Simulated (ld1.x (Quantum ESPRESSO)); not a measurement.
germanium: ultrasoft pseudisation with Wu–Cohen, fully relativistic reference atom.

Input for ld1.x (Quantum ESPRESSO) 7.5:

```
&input
   title='Ge', zed=32., rel=2, dft='WC', iswitch=3,
   config='[Ar] 3d10 4s1.75 4p2.25 4d-2', rel_dist='average',
   nld=5, rlderiv=2.55, eminld=-3.0, emaxld=5.0, deld=0.02
 /
 &inputp
   pseudotype=3, tm=.true., lloc=-1, rcloc=1.05,
   nlcc=.true.,
   which_augfun='PSQ', rmatch_augfun=1.15,
   file_pseudopw='Ge.UPF', file_wfcaegen='ae.wfc', file_wfcncgen='nc.wfc', file_beta='beta', file_chi='chi', file_wfcusgen='us.wfc'
 /
6
4S  1  0   1.75   0.00  1.30  1.40  0.0
4S  1  0   0.00   1.55  1.30  1.40  0.0
4P  2  1   2.25   0.00  1.70  2.35  0.0
4P  2  1   0.00   0.50  1.70  2.35  0.0
4D  3  2  -2.00   0.05  1.90  2.25  0.0
4D  3  2  -2.00   2.05  1.90  2.25  0.0
 &test
   configts(1)='4s1.75 4p2.25'
 /
```

Command:

```bash
ld1.x < Ge.in > Ge.out
```

Resulting log (shortened: banner, matrices, multipoles, cross overlaps and the repeated all-electron block are left out):

```
[... start of the log left out ...]
      Generating local potential from pseudized AE potential:
      Matching radius rcloc =   1.0500

      Local pseudo, rcloc= 1.061 Estimated cut-off energy=    21.86 Ry

      Computing core charge for nlcc:

       r > 1.38 : true rho core
       r < 1.38 : rho core = a sin(br)/r    a=   4.12  b=   1.94

      Integrated core pseudo-charge :   3.89

     Fully relativistic calculation: |psi|^2

     Wfc 4S LC norm =  0.99993413 SC norm =  0.00006389 missing  0.00000198

     Wfc 4P LC norm =  0.99996275 SC norm =  0.00003707 missing  0.00000018

     Wfc 4P LC norm =  0.99996413 SC norm =  0.00003150 missing  0.00000437
      Wfc-us  4S rcutus= 1.397  Estimated cut-off energy=    61.36 Ry
      Wfc-us  4S rcutus= 1.397  Estimated cut-off energy=    23.79 Ry
      Wfc-us  4P rcutus= 2.361  Estimated cut-off energy=    13.59 Ry
      Wfc-us  4P rcutus= 2.361  Estimated cut-off energy=    13.55 Ry
      Wfc-us  4P rcutus= 2.361  Estimated cut-off energy=    15.63 Ry
      Wfc-us  4P rcutus= 2.361  Estimated cut-off energy=    15.47 Ry
      Wfc-us  4D rcutus= 2.246  Estimated cut-off energy=    20.36 Ry
      Wfc-us  4D rcutus= 2.246  Estimated cut-off energy=    20.35 Ry
      Wfc-us  4D rcutus= 2.246  Estimated cut-off energy=    23.16 Ry
      Wfc-us  4D rcutus= 2.246  Estimated cut-off energy=    23.13 Ry

 %%%%%%%%%%%%%%%%%%%%%%%%%%%%%%%%%%%%%%%%%%%%%%%%%%%%%%%%%%%%%%%%%%%%%%%%%%%%%%
     Error in routine find_q (1):
     problem finding q
 %%%%%%%%%%%%%%%%%%%%%%%%%%%%%%%%%%%%%%%%%%%%%%%%%%%%%%%%%%%%%%%%%%%%%%%%%%%%%%

     stopping ...
```

The run stopped because no Bessel wave vectors were found that match the logarithmic derivative at the chosen radius.

The run took about 0.15 s on one core of a shared server CPU.
